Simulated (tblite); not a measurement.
C6H9FOSi.
SMILES with atom numbers: `[CH2:1]=[C:2]([CH3:3])[C@:4]1([O:5][SiH3:6])[CH:7]=[C:8]1[F:9]` (hydrogens: H10, H11 on C1; H12, H13, H14 on C3; H15, H16, H17 on Si6; H18 on C7)

Computed with GFN2-xTB (tblite), gas phase: L-BFGS steps from a force-field or distance-geometry start until the largest atomic force falls under 0.01 eV/Å.

Step 71: E = -759.1965 eV
```
atom  x, y, z in Å  |  force x, y, z in eV/Å
C1     -1.6072   -1.2273    0.9193    0.019  -0.017  -0.033
C2     -1.2282   -0.3383    0.0129    0.011  -0.007   0.007
C3     -2.1768    0.2502   -0.9871   -0.003   0.014   0.029
C4      0.1831    0.1417   -0.0687    0.001  -0.002   0.025
O5      1.0843   -0.7396    0.4996    0.009   0.001  -0.008
Si6     2.6585   -0.6113    0.8665   -0.019   0.043   0.014
C7      0.4809    1.6409   -0.0227   -0.016   0.020  -0.005
C8      0.6164    1.0434   -1.1683    0.004  -0.017  -0.004
F9      0.9469    1.1495   -2.4435    0.028  -0.037   0.012
H10    -2.6259   -1.5720    0.9651    0.019  -0.017   0.040
H11    -0.9107   -1.6436    1.6244   -0.002  -0.005   0.005
H12    -3.1636   -0.1858   -0.8648   -0.012  -0.002  -0.022
H13    -1.8280    0.0552   -2.0001   -0.007   0.024  -0.010
H14    -2.2539    1.3289   -0.8557    0.024   0.011  -0.018
H15     2.8683   -1.9058    1.4908   -0.030   0.005   0.009
H16     3.4895   -0.4177   -0.3224   -0.008   0.011  -0.049
H17     2.8977    0.5263    1.7628   -0.010  -0.035  -0.002
H18     0.5600    2.5116    0.5803   -0.007   0.010   0.010
```

Step 72: E = -759.1970 eV
```
atom  x, y, z in Å  |  force x, y, z in eV/Å
C1     -1.6045   -1.2302    0.9182    0.014   0.006  -0.037
C2     -1.2281   -0.3399    0.0114    0.021   0.002   0.024
C3     -2.1770    0.2517   -0.9863    0.017  -0.007   0.017
C4      0.1822    0.1411   -0.0698    0.018   0.006   0.032
O5      1.0836   -0.7384    0.4997    0.003  -0.017   0.000
Si6     2.6573   -0.6107    0.8663   -0.009   0.019   0.005
C7      0.4789    1.6407   -0.0225   -0.013   0.023  -0.012
C8      0.6183    1.0429   -1.1674   -0.009  -0.012  -0.012
F9      0.9500    1.1473   -2.4423    0.033  -0.032   0.005
H10    -2.6242   -1.5721    0.9651    0.029  -0.031   0.049
H11    -0.9056   -1.6437    1.6232   -0.024  -0.008  -0.013
H12    -3.1630   -0.1841   -0.8613   -0.034   0.004  -0.029
H13    -1.8293    0.0560   -1.9999   -0.016   0.021  -0.005
H14    -2.2508    1.3305   -0.8561    0.017   0.012  -0.007
H15     2.8636   -1.9055    1.4932   -0.026   0.019  -0.001
H16     3.4870   -0.4176   -0.3245   -0.011   0.007  -0.035
H17     2.8959    0.5262    1.7620   -0.003  -0.021   0.008
H18     0.5570    2.5120    0.5795   -0.008   0.010   0.014
```

Step 73: E = -759.1976 eV
```
atom  x, y, z in Å  |  force x, y, z in eV/Å
C1     -1.6028   -1.2333    0.9166    0.000   0.009  -0.016
C2     -1.2278   -0.3416    0.0110    0.022   0.019   0.025
C3     -2.1757    0.2533   -0.9855   -0.005  -0.005   0.021
C4      0.1818    0.1399   -0.0690    0.022   0.009   0.026
O5      1.0831   -0.7387    0.5006   -0.001  -0.028   0.012
Si6     2.6566   -0.6089    0.8660   -0.010  -0.001   0.000
C7      0.4772    1.6398   -0.0223   -0.003   0.019  -0.018
C8      0.6190    1.0405   -1.1663   -0.015   0.001  -0.007
F9      0.9515    1.1423   -2.4408    0.037  -0.026  -0.006
H10    -2.6232   -1.5729    0.9650    0.031  -0.040   0.049
H11    -0.9036   -1.6455    1.6228   -0.034  -0.008  -0.030
H12    -3.1633   -0.1805   -0.8593   -0.010   0.022  -0.038
H13    -1.8282    0.0577   -1.9990   -0.020   0.007  -0.016
H14    -2.2452    1.3333   -0.8575    0.011  -0.012   0.007
H15     2.8608   -1.9039    1.4942   -0.018   0.028  -0.007
H16     3.4813   -0.4147   -0.3281   -0.002   0.005  -0.030
H17     2.8936    0.5284    1.7601    0.004  -0.009   0.017
H18     0.5561    2.5110    0.5799   -0.010   0.010   0.011
```

Step 74: E = -759.1981 eV
```
atom  x, y, z in Å  |  force x, y, z in eV/Å
C1     -1.6004   -1.2348    0.9156   -0.012   0.013   0.009
C2     -1.2271   -0.3417    0.0110    0.011   0.022   0.020
C3     -2.1751    0.2540   -0.9848    0.007  -0.010  -0.004
C4      0.1816    0.1401   -0.0679    0.022   0.012   0.009
O5      1.0824   -0.7388    0.5012   -0.010  -0.024   0.021
Si6     2.6554   -0.6084    0.8656    0.005  -0.021  -0.023
C7      0.4750    1.6407   -0.0228    0.011   0.009  -0.016
C8      0.6198    1.0393   -1.1656   -0.016   0.013  -0.003
F9      0.9551    1.1379   -2.4395    0.037  -0.021  -0.009
H10    -2.6206   -1.5736    0.9677    0.022  -0.046   0.039
H11    -0.9010   -1.6447    1.6228   -0.028  -0.013  -0.034
H12    -3.1624   -0.1804   -0.8603   -0.016   0.024  -0.033
H13    -1.8272    0.0608   -1.9987   -0.019  -0.005  -0.013
H14    -2.2436    1.3339   -0.8583    0.003  -0.001   0.024
H15     2.8572   -1.9041    1.4936   -0.010   0.031  -0.011
H16     3.4765   -0.4120   -0.3318   -0.006   0.000  -0.011
H17     2.8920    0.5266    1.7607    0.011   0.010   0.029
H18     0.5537    2.5116    0.5799   -0.011   0.008   0.003
```

Problem. Estimate the geometry and energy of step 75. (The exact step hangs on the optimiser's Hessian estimate; all steps are aligned on step 74, rigid shifts and turns removed.)

Solution. E = -759.1987 eV, largest force 0.054 eV/Å
```
atom  x, y, z in Å  |  force x, y, z in eV/Å
C1     -1.5988   -1.2391    0.9115   -0.022   0.011   0.034
C2     -1.2262   -0.3424    0.0106   -0.012   0.018   0.010
C3     -2.1750    0.2568   -0.9823   -0.006  -0.001  -0.030
C4      0.1823    0.1388   -0.0668    0.009   0.010  -0.010
O5      1.0819   -0.7409    0.5022   -0.012  -0.008   0.028
Si6     2.6547   -0.6061    0.8654    0.015  -0.026  -0.032
C7      0.4734    1.6400   -0.0234    0.022  -0.003  -0.009
C8      0.6207    1.0371   -1.1650   -0.007   0.019   0.005
F9      0.9616    1.1322   -2.4376    0.032  -0.015  -0.010
H10    -2.6189   -1.5769    0.9675    0.010  -0.046   0.023
H11    -0.9002   -1.6512    1.6176   -0.010  -0.017  -0.030
H12    -3.1660   -0.1709   -0.8542    0.019   0.041  -0.029
H13    -1.8325    0.0593   -1.9980   -0.022  -0.010   0.005
H14    -2.2339    1.3384   -0.8603   -0.008  -0.022   0.032
H15     2.8567   -1.8990    1.4992   -0.004   0.029  -0.014
H16     3.4722   -0.4117   -0.3357   -0.008  -0.003   0.006
H17     2.8894    0.5315    1.7571    0.014   0.015   0.029
H18     0.5497    2.5105    0.5807   -0.010   0.007  -0.007
```

The energy changes by -0.0006 eV. The first-order estimate −F·Δx gives -0.0009 eV and the mean of the old and new forces, exact on a quadratic surface, -0.0006 eV. The step makes an angle of 76° with the force vector and moves no atom by more than 0.012 Å.

What follows is the cost of the whole relaxation. Hardware: an Arm Neoverse N1 with one thread, no GPU, shared host with 64 logical CPUs at a one-minute load of 60. Cost: 2.0 s of wall time.
